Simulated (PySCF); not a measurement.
**Multinuclear NMR of C4H12O3Si2**

Geometry:
| atom | x (Å) | y (Å) | z (Å) |
| --- | --- | --- | --- |
| C1 | 3.709 | -0.273 | 1.067 |
| O2 | 2.299 | -0.143 | 1.165 |
| C3 | 1.654 | 0.003 | -0.002 |
| O4 | 2.185 | 0.039 | -1.078 |
| O5 | 0.361 | 0.086 | 0.242 |
| C6 | -0.526 | 0.200 | -0.905 |
| Si7 | -0.939 | 2.056 | -1.082 |
| Si8 | -1.917 | -1.062 | -0.532 |
| C9 | -2.819 | -0.517 | 1.041 |
| H10 | 3.972 | -1.101 | 0.406 |
| H11 | 4.153 | 0.645 | 0.675 |
| H12 | 4.059 | -0.464 | 2.078 |
| H13 | 0.031 | -0.124 | -1.789 |
| H14 | 0.295 | 2.801 | -1.330 |
| H15 | -1.541 | 2.513 | 0.171 |
| H16 | -1.870 | 2.197 | -2.201 |
| H17 | -2.815 | -1.100 | -1.692 |
| H18 | -1.287 | -2.374 | -0.339 |
| H19 | -3.382 | 0.399 | 0.878 |
| H20 | -3.518 | -1.276 | 1.379 |
| H21 | -2.113 | -0.332 | 1.846 |

- structure optimised with GFN2-xTB
- GIAO PBE0/pcSseg-1 shieldings
- program: PySCF 2.14.0 with density-fitted response routines
- fast rotation and ring inversion assumed for equivalent nuclei, a single conformation, non-relativistic Hamiltonian, isolated molecule

**Question.** Predict the 29Si NMR data.

**Answer.** 
```json
{"atoms": "Si8", "environment": "silicon bonded to 2 C, 2 H", "σ (ppm)": "390.2", "δ (ppm)": "-40.8"}
{"atoms": "Si7", "environment": "silicon bonded to C, 3 H", "σ (ppm)": "426.0", "δ (ppm)": "-70.2"}
```

Shieldings were converted by a linear fit to measured shifts: 29Si (scatter 8.9 ppm rms, 25.8 ppm with the 6 outliers that the fit left out vs TMS, solution or neat liquid). Occasional misses reach two or three times the rms, and more in compound classes unlike the fitted ones.

On a 500 MHz spectrometer 29Si resonates near 99.3 MHz, so 1 ppm is 99.3 Hz.

**Question.** What are the 17O shifts?

**Answer.** 
```
atoms            environment  σ (ppm)  δ (ppm)
   O4  ester carbonyl oxygen     31.8    237.8
   O2    ester alkoxy oxygen    189.0     94.6
   O5    ester alkoxy oxygen    192.1     91.7
```

Shieldings were converted by a linear fit to measured shifts: 17O: δ = 266.70 − 0.911σ (rms 10.7 ppm, 155 shifts, 12.2 ppm with the 3 outliers that the fit left out vs liquid water, solution or neat liquid). Occasional misses reach two or three times the rms, and more in compound classes unlike the fitted ones.

On a 400 MHz spectrometer 17O resonates near 54.2 MHz, so 1 ppm is 54.2 Hz.

Timing: the PBE0/pcSseg-1 NMR shielding run behind this (21 atoms in its input) took 71 s (wall time) on one thread of Intel Xeon Platinum 8488C, with a peak memory of 1.1 GiB. The host was shared with other jobs.
